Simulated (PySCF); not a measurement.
Structure from 2D NMR

Compound of formula C$_{3}$H$_{3}$F$_{3}$O$_{2}$. Correlations simulated from computed shifts and the bond graph:

HSQC (one-bond C–H):
```csv
δH,δC
4.09,55.6
```

HMBC (two and three bonds, from the bond graph):
```csv
δH,δC
4.09,165.0
```

Carbons without hydrogens: δ 165.0, 124.6.

PySCF 2.14 calculation with NMR shieldings at PBE0/pcSseg-1/GIAO and GFN2-xTB geometry; single conformer, relativity neglected, one averaged value for each set of equivalent atoms, isolated molecule.

Shifts are taken against calculated references (same method and geometry level): 1H, 13C vs TMS.

Exchangeable hydrogens are left out of these lists.

Problem. Assemble the structure.

Solution. SMILES C(OC)(=O)C(F)(F)F.

Numbering as in the mapped SMILES `[CH3:1][O:2][C:3](=[O:4])[C:5]([F:6])([F:7])[F:8]`. Each H is labelled by its parent atom.

- δC 165.0 is C3, an ester carbonyl carbon.
- δC 124.6 is C5, a CF3 carbon.
- δC 55.6 is C1, a methyl carbon bonded to O (δH 4.09).
- HMBC from δH 4.09 reaches the proton-free carbon C3.

The shifts were computed for this structure.

Shifts are as computed. Against solution values, carbons near 30 ppm lie about +3 ppm off and those near 130 ppm about +5 ppm. Of 1211 compounds with measured shifts, 218 miss one by over three times the rms of a fit or turn the order of signals round; such compounds aren't used in these exercises.

The PBE0/pcSseg-1 NMR shielding run behind this (11 atoms in its input) took 12 s of wall time on one thread (processor not recorded).
